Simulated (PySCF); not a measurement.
## Input and output

[Ho(OCH3)2]+ (singlet in the valence; each metal's 4f electrons, 10 of them, lie in its core potential, out of spins and levels). PySCF 2.14.0, RKS wB97X, Ho lcecp-1-SVP with ECP56, O def2-SVP, C def2-SVP, H def2-SVP; non-relativistic Hamiltonian with scalar-relativistic core potentials where named; density fitting; no spin-orbit coupling. Purpose: level wB97X.

```python
mol = gto.M(atom='''
Ho     0.00000     0.00000    -0.92360
O      1.61011     0.00000     0.16687
C      2.58747    -0.00000     1.17592
H      3.59315    -0.00000     0.72727
H      2.48466     0.89392     1.81064
H      2.48466    -0.89392     1.81064
O     -1.61011     0.00000     0.16687
C     -2.58747    -0.00000     1.17592
H     -3.59315    -0.00000     0.72727
H     -2.48466    -0.89392     1.81064
H     -2.48466     0.89392     1.81064''',
    basis={'Ho': 'lcecp-1-SVP', 'O': 'def2-SVP', 'C': 'def2-SVP', 'H': 'def2-SVP'},
    ecp={'Ho': 'lcecp-1-SVP'},
    charge=1, spin=0)
mf = dft.RKS(mol, xc='WB97X')
mf.grids.atom_grid = (75, 302)  # f atoms: unpruned, at least (60, 302)
mf = mf.density_fit()  # fitting sets: Ho AutoAux, O def2-universal-JKFIT, C def2-universal-JKFIT, H def2-universal-JKFIT
mf.conv_tol = 1e-08; mf.max_cycle = 55
mf.kernel(dm0)  # dm0: converged density of the relaxed state
mf.nuc_grad_method().kernel()
```

Run from Python with OMP_NUM_THREADS=2; the lines above give its settings. Where DIIS fails, smearing, a level shift and second-order steps follow.
It took 8.1 s on 2 threads of Arm Neoverse V2, with other jobs on the host, from an already converged density.

Where do the frontier levels lie, over both spins?

HOMO -14.44 eV, LUMO -4.80 eV. The 4f levels lie in the core potential and are missing.

What does the SCF print?


```
init E= -267.566300324404
cycle= 1 E= -267.568184541319  delta_E= -0.00188  |g|= 0.0415  |ddm|= 0.125
cycle= 2 E= -267.568107729196  delta_E= 7.68e-05  |g|= 0.0501  |ddm|= 0.0619
cycle= 3 E= -267.568579742048  delta_E= -0.000472  |g|= 0.00423  |ddm|= 0.0332
cycle= 4 E= -267.568588950117  delta_E= -9.21e-06  |g|= 0.000597  |ddm|= 0.00822
cycle= 5 E= -267.568589301513  delta_E= -3.51e-07  |g|= 0.000192  |ddm|= 0.00175
cycle= 6 E= -267.568589348432  delta_E= -4.69e-08  |g|= 4.82e-05  |ddm|= 0.000732
cycle= 7 E= -267.568589350704  delta_E= -2.27e-09  |g|= 1.27e-05  |ddm|= 0.000154
Extra cycle  E= -267.5685893509  delta_E= -1.96e-10  |g|= 5.95e-06  |ddm|= 3.64e-05
converged SCF energy = -267.5685893509
```

What are the Mulliken charges and spins?


```json
{"atom": "Ho1", "charge (e)": "1.428", "spin (e)": "0.000"}
{"atom": "O2", "charge (e)": "-0.535", "spin (e)": "0.000"}
{"atom": "C3", "charge (e)": "0.143", "spin (e)": "0.000"}
{"atom": "H4", "charge (e)": "0.059", "spin (e)": "0.000"}
{"atom": "H5", "charge (e)": "0.060", "spin (e)": "0.000"}
{"atom": "H6", "charge (e)": "0.060", "spin (e)": "0.000"}
{"atom": "O7", "charge (e)": "-0.535", "spin (e)": "0.000"}
{"atom": "C8", "charge (e)": "0.143", "spin (e)": "0.000"}
{"atom": "H9", "charge (e)": "0.059", "spin (e)": "0.000"}
{"atom": "H10", "charge (e)": "0.060", "spin (e)": "0.000"}
{"atom": "H11", "charge (e)": "0.060", "spin (e)": "0.000"}
```
The spin of the 4f electrons in the core isn't counted.

What forces act on the atoms (eV/Å)?


```
Ho   0.00  0.00 -1.02
O   -0.01  0.00  0.03
C    0.17  0.00  0.22
H   -0.02  0.00  0.11
H    0.00 -0.01  0.08
H    0.00  0.01  0.08
O    0.01  0.00  0.03
C   -0.17  0.00  0.22
H    0.02  0.00  0.11
H    0.00  0.01  0.08
H    0.00 -0.01  0.08
```
Forces carry noise of the integration grid, about 0.01 to 0.03 eV/Å.

The geometry was relaxed with PBE0 (Ho lcecp-1-SVP with ECP56, O def2-SVP, C def2-SVP, H def2-SVP).

An lcecp potential fixes the number of 4f electrons, so in runs with it no electron can move into or out of that shell.
